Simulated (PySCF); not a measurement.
ClCu (SMILES [Cl][Cu]), singlet, geometry from GFN2-xTB (such geometries of metal compounds can be far from the true shape).

PySCF was given this input:
```python
from pyscf import gto, scf, dft, solvent

mol = gto.Mole()
mol.atom = '''
    Cu   -0.00000000   -0.00000000   -0.75781345
    Cl    0.00000000    0.00000000    1.29274059
'''
mol.basis = '6-31g*'
mol.verbose = 4
mol.build()

mf = dft.RKS(mol)
mf.xc = 'pbe'
mf = mf.PCM()
mf.with_solvent.method = 'IEF-PCM'
mf.with_solvent.eps = 32.613
mf.kernel()
```

**Question.** What does this run give for the HOMO energy, nuclear repulsion energy, total energy, number of basis functions, Mulliken (on the basis functions themselves) charges in atom order, dipole moment?

**Answer.** 
```
Property                                                                         Result
------------------------------------------------------------------  -------------------
HOMO energy                                                                    -2.73 eV
nuclear repulsion energy                                                    127.2263 Eh
total energy                                                              -2099.9714 Eh
number of basis functions                                                            52
Mulliken (on the basis functions themselves) charges in atom order  Cu1 0.45, Cl2 -0.45
dipole moment                                                                    6.82 D
```

**Question.** Roughly what does it cost on one core?

**Answer.** around 13 core-seconds (rough).
